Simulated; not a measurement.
Two isomers of C3H5FOSi: A = `C#C[SiH](F)OC`, B = `FC1=CO[SiH2]C1`.

Isolated molecules relaxed with PBE0-D4/def2-TZVP; ΔE leaves out vibrations. CCSD(T)/CBS adds triple-zeta CCSD(T) − MP2 to the extrapolated MP2 energy (def2 sets, frozen cores). DFT in def2-TZVPP. Each species was taken in one conformer, which may not be the lowest.

Task: Which isomer does CCSD(T)/CBS put lower? Give the gap. (Estimate.)

Result: the program gave: A, by 33.4 kcal/mol.

Task: Give E(B) − E(A) in kcal/mol with r2SCAN-D4, HF/def2-TZVPP, CCSD(T)/def2-TZVPP, PBE0-D4, PBE-D4, MP2/def2-TZVPP, CCSD/def2-TZVPP. (An estimate is asked.)

Result: Computed: r2SCAN-D4 26.1, HF/def2-TZVPP 38.4, CCSD(T)/def2-TZVPP 32.3, PBE0-D4 21.2, PBE-D4 20.8, MP2/def2-TZVPP 35.3, CCSD/def2-TZVPP 33.2. None reverses the order clearly.

Largest T1 diagnostic: 0.013.

In def2-TZVPP, CCSD(T) changes the Hartree–Fock value by −6.1 kcal/mol (the triples alone add −0.9 kcal/mol) and MP2 changes it by −3.1 kcal/mol. The D4 term adds −1.0 kcal/mol with B3LYP and −0.4 kcal/mol with PBE0; it sums over pairs of atoms, weighted by their polarisabilities, and B3LYP, whose exchange is more repulsive, gets the larger term.

B3LYP here is the variant with VWN-RPA as its local correlation; programs differ in this.

Wall-clock times of runs on species here (11 atoms): PBE-D4/def2-TZVPP single point (2 runs), 2.4 to 2.8 s each; r2SCAN-D4/def2-TZVPP single point (2 runs), 4.6 to 5.5 s each; PBE0-D4/def2-TZVP relaxation (2 runs), 29 to 39 s each; CCSD(T)/def2-TZVPP single point (2 runs), 3.4 to 4.5 min each. They ran on 4 threads of Arm Neoverse V1 or Arm Neoverse V2. The hosts were shared with other jobs. The program was a development build.
